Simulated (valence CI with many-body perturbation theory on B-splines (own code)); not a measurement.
# Lv XIII: calculated level list

Level of theory: relativistic CI+MBPT: four valence electrons over a frozen Dirac-Fock core [Rn] 5f14, a basis of 7 s, 7 p, 8 d, 6 f, 4 g, 1 h functions for each j, with the one-electron correlation potential Σ1 (screened to all orders), the two-electron term Σ2, the three-electron term Σ3, Breit, model QED; selected single and double excitations, second order for the rest, scaled by the run's own slope (own B-spline code, finite nucleus).

No measured spectrum was set against this ion. As an estimate, terms of the open shell hold to 2 to 4 % of their energy, and close levels can change places. Excitations out of the core, of the other parity, are not computed and may begin above about 46.6 eV (a cautious bound); beyond it only levels of the ground parity were kept, without lifetimes. The start configuration was taken from a lighter ion of the sequence.

Levels 1 to 45 of 83, with energies above the lowest level, (6d3/2^4) J=0. "Leading %" is the weight of the configuration and term that name the level; weights of strongly mixed levels are sums over their largest components and can fall short. In the jj column 3d3/2^4 stands for four electrons in 3d with j = 3/2. Lifetimes count E1, E2, E3, M1 and M2 decay at the calculated energies, and are blank where another channel may lead or the interval is too uncertain; long ones can be off by a factor of two.

```
No.  Configuration  Term  J  E (cm⁻¹)  Leading %               Leading jj  Lifetime      g
  1            6d⁴    ³P  0       0.0         59           6d3/2^4 (97 %)                 
  2            6d⁴    ⁵D  1     49351         60     6d3/2^3 6d5/2 (98 %)    320 μs  1.500
  3            6d⁴    ³F  4     64661         28     6d3/2^3 6d5/2 (98 %)            1.077
  4            6d⁴    ⁵D  2     65014         40     6d3/2^3 6d5/2 (90 %)   11.6 ms  1.234
  5            6d⁴    ³F  3     69440         29     6d3/2^3 6d5/2 (93 %)    454 ms  1.143
  6            6d⁴    ⁵D  0    109810         65   6d3/2^2 6d5/2^2 (96 %)    113 μs       
  7            6d⁴    ⁵D  2    110430         48   6d3/2^2 6d5/2^2 (92 %)    171 μs  1.249
  8            6d⁴    ³H  4    113700         40   6d3/2^2 6d5/2^2 (97 %)    312 μs  1.154
  9            6d⁴    ⁵D  3    114790         48   6d3/2^2 6d5/2^2 (92 %)    306 μs  1.170
 10            6d⁴    ³H  5    120800         67   6d3/2^2 6d5/2^2 (99 %)    578 μs  1.087
 11            6d⁴    ³P  1    123150         43   6d3/2^2 6d5/2^2 (94 %)    289 μs  1.113
 12            6d⁴    ¹I  6    125300         51   6d3/2^2 6d5/2^2 (99 %)    280 ms  1.080
 13            6d⁴    ³F  3    128580         44   6d3/2^2 6d5/2^2 (96 %)    422 μs  1.083
 14            6d⁴    ³D  2    129660         31   6d3/2^2 6d5/2^2 (95 %)    935 μs  1.102
 15            6d⁴    ³G  4    130140         55   6d3/2^2 6d5/2^2 (97 %)   1.30 ms  1.035
 16            6d⁴    ³F  2    143960         50   6d3/2^2 6d5/2^2 (95 %)    199 μs  0.984
 17            6d⁴    ³F  4    149180         64   6d3/2^2 6d5/2^2 (93 %)    656 μs  1.200
 18            6d⁴    ¹D  2    161260         38   6d3/2^2 6d5/2^2 (90 %)   1.61 ms  1.149
 19            6d⁴    ⁵D  4    175050         34     6d3/2 6d5/2^3 (92 %)    129 μs  1.160
 20            6d⁴    ³F  3    175410         43     6d3/2 6d5/2^3 (96 %)    114 μs  1.191
 21            6d⁴    ³P  0    175800         61   6d3/2^2 6d5/2^2 (71 %)    319 μs       
 22            6d⁴    ³D  1    180640         53     6d3/2 6d5/2^3 (95 %)   90.7 μs  0.957
 23            6d⁴    ³G  5    183020         67     6d3/2 6d5/2^3 (99 %)    234 μs  1.145
 24            6d⁴    ³H  6    184930         51     6d3/2 6d5/2^3 (99 %)    268 μs  1.085
 25            6d⁴    ³F  2    189820         48     6d3/2 6d5/2^3 (92 %)    139 μs  1.051
 26            6d⁴    ³D  3    193080         35     6d3/2 6d5/2^3 (97 %)    191 μs  1.091
 27            6d⁴    ¹S  0    203780         78     6d3/2 6d5/2^3 (67 %)    258 μs       
 28            6d⁴    ³P  1    207080         88     6d3/2 6d5/2^3 (96 %)    147 μs  1.426
 29            6d⁴    ³F  3    208090         66     6d3/2 6d5/2^3 (98 %)    217 μs  1.067
 30            6d⁴    ¹G  4    210240         66     6d3/2 6d5/2^3 (96 %)    174 μs  1.052
 31            6d⁴    ¹D  2    213140         60     6d3/2 6d5/2^3 (84 %)    193 μs  1.130
 32          6d³7s    ⁵F  1    224050         56        6d3/2^3 7s (92 %)   45.5 μs  0.300
 33          6d³7s    ⁵F  2    230800         31        6d3/2^3 7s (92 %)   20.8 μs  1.099
 34            6d⁴    ³F  4    245980         46           6d5/2^4 (96 %)   83.7 μs  1.165
 35            6d⁴    ¹D  2    255520         36           6d5/2^4 (89 %)   82.7 μs  1.095
 36          6d³7s    ⁵F  3    275310         74  6d3/2^2 6d5/2 7s (95 %)   23.5 μs  1.230
 37          6d³7s    ⁵F  2    277560         49  6d3/2^2 6d5/2 7s (93 %)   23.2 μs  1.256
 38          6d³7s    ⁵P  1    283190         52  6d3/2^2 6d5/2 7s (96 %)   24.0 μs  1.832
 39            6d⁴    ¹S  0    283980         48           6d5/2^4 (88 %)   61.3 μs       
 40          6d³7s    ³G  4    286970         39  6d3/2^2 6d5/2 7s (93 %)   24.0 μs  1.157
 41          6d³7s    ³G  5    290610         43  6d3/2^2 6d5/2 7s (95 %)   17.8 μs  1.166
 42          6d³7s    ³F  2    291390         55  6d3/2^2 6d5/2 7s (96 %)   11.7 μs  1.044
 43          6d³7s    ³G  3    296760         54  6d3/2^2 6d5/2 7s (96 %)   16.9 μs  0.913
 44          6d³7s    ³H  4    298120         44  6d3/2^2 6d5/2 7s (96 %)   16.0 μs  0.968
 45          6d³7s    ¹P  1    298220         35  6d3/2^2 6d5/2 7s (90 %)   12.8 μs  1.116
```

The ionisation energy to 6d³ ⁴F3/2 of the next ion comes out as 205.76 eV. All 83 levels together are meant to be complete up to 375770 cm⁻¹.

Time and hardware: the calculation behind this needed 5.6 min on one thread of Intel Xeon at 2.3 GHz. The host was shared with other jobs.
